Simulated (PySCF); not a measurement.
Job file and geometry (Å, from GFN2-xTB) of an NMR shielding run on SMILES C[C@@H]1[CH2][Ge@@H]([C]#N)[CH2][Se]1, C5H9GeNSe, PySCF, GIAO PBE0/pcSseg-1 NMR shielding, non-relativistic, gas phase; density fitting, a coarse starting grid and PySCF grid level 2 are the driver's defaults:

```
$ OMP_NUM_THREADS=1 python probes_run.py task.json out

{"job": {"kind": "nmr", "xc": "PBE0", "basis": "pcSseg-1"}, "charge": 0, "multiplicity": 1}
C     -1.988518     0.536328     0.588313
C     -1.349893    -0.348379    -0.466125
C     -0.272515    -1.245442     0.118951
Ge     1.312033    -0.102439     0.490265
C      2.952222    -1.044246     0.152049
N      3.927976    -1.606163    -0.052610
C      1.020001     1.329643    -0.858719
Se    -0.541321     0.764577    -1.916288
H     -1.228804     1.135672     1.093744
H     -2.717782     1.207887     0.139623
H     -2.492967    -0.075931     1.335059
H     -2.117500    -0.935202    -0.981833
H     -0.647983    -1.754771     1.007451
H      0.016643    -2.011449    -0.605291
H      1.452455     0.424781     1.903869
H      1.854875     1.436586    -1.549850
H      0.814082     2.300578    -0.408518
```

Task: Write the output of this run.

Result: 
```
coarse grid: 68016 points
cycle   1  E = -4727.7867144309  dE = -8.669e-01  |g| = 1.178e+00  |ddm| = 4.073e+00
cycle   2  E = -4727.6327867589  dE =  1.539e-01  |g| = 1.332e+00  |ddm| = 1.314e+00
cycle   3  E = -4727.8442983296  dE = -2.115e-01  |g| = 5.165e-01  |ddm| = 1.030e+00
cycle   4  E = -4727.8982116000  dE = -5.391e-02  |g| = 1.372e-01  |ddm| = 3.194e-01
cycle   5  E = -4727.9012930163  dE = -3.081e-03  |g| = 2.278e-02  |ddm| = 8.789e-02
cycle   6  E = -4727.9013817267  dE = -8.871e-05  |g| = 8.883e-03  |ddm| = 2.519e-02
cycle   7  E = -4727.9014009627  dE = -1.924e-05  |g| = 2.240e-03  |ddm| = 9.178e-03
cycle   8  E = -4727.9014016798  dE = -7.171e-07  |g| = 3.934e-04  |ddm| = 1.903e-03
final grid: 141496 points
cycle   9  E = -4727.9013125010  dE = -1.120e-07  |g| = 6.876e-04  |ddm| = 3.607e-03
cycle  10  E = -4727.9013121838  dE =  3.172e-07  |g| = 1.374e-03  |ddm| = 1.516e-03
cycle  11  E = -4727.9013126045  dE = -4.207e-07  |g| = 1.955e-04  |ddm| = 9.332e-04
cycle  12  E = -4727.9013126128  dE = -8.316e-09  |g| = 2.585e-05  |ddm| = 1.559e-04
cycle  13  E = -4727.9013126130  dE = -1.346e-10  |g| = 1.125e-05  |ddm| = 3.224e-05
converged SCF energy = -4727.9013126130

GIAO shielding tensors (ppm)
atom      isotropic    diamagn.    paramagn.     s11        s22        s33       span
  0 C      157.798     247.860     -90.062    130.025    159.090    184.280     54.254
  1 C      135.420     247.040    -111.620    104.705    141.283    160.273     55.568
  2 C      154.565     249.500     -94.935    132.106    147.415    184.175     52.069
  3 Ge    1397.250    2753.771   -1356.521   1183.738   1447.623   1560.388    376.650
  4 C       64.171     262.222    -198.051    -50.928    -49.871    293.313    344.242
  5 N      -97.594     337.216    -434.810   -295.517   -294.384    297.118    592.636
  6 C      175.693     249.929     -74.236    153.393    179.513    194.172     40.779
  7 Se    1335.935    2998.085   -1662.150    947.970   1149.411   1910.424    962.453
  8 H       30.914      30.245       0.669     26.215     30.528     35.998      9.783
  9 H       30.078      29.313       0.764     24.479     27.852     37.903     13.424
 10 H       30.395      29.220       1.176     25.104     27.198     38.885     13.780
 11 H       28.186      30.841      -2.654     23.898     24.761     35.900     12.002
 12 H       29.953      30.345      -0.393     24.373     27.627     37.857     13.484
 13 H       29.710      30.170      -0.459     24.270     27.194     37.666     13.396
 14 H       26.415      27.281      -0.866     19.177     21.331     38.737     19.560
 15 H       29.475      29.083       0.392     23.031     26.688     38.706     15.675
 16 H       29.325      29.248       0.077     21.717     26.793     39.467     17.750
```

Relativistic effects, spin–orbit coupling among them, are left out; they matter for Ge, Se and for the light atoms bonded to it.

Size and cost of the density-fitted run: 229 basis functions, 110 s wall time on 1 thread of an Intel Xeon, shared host; peak memory 1.1 GiB.
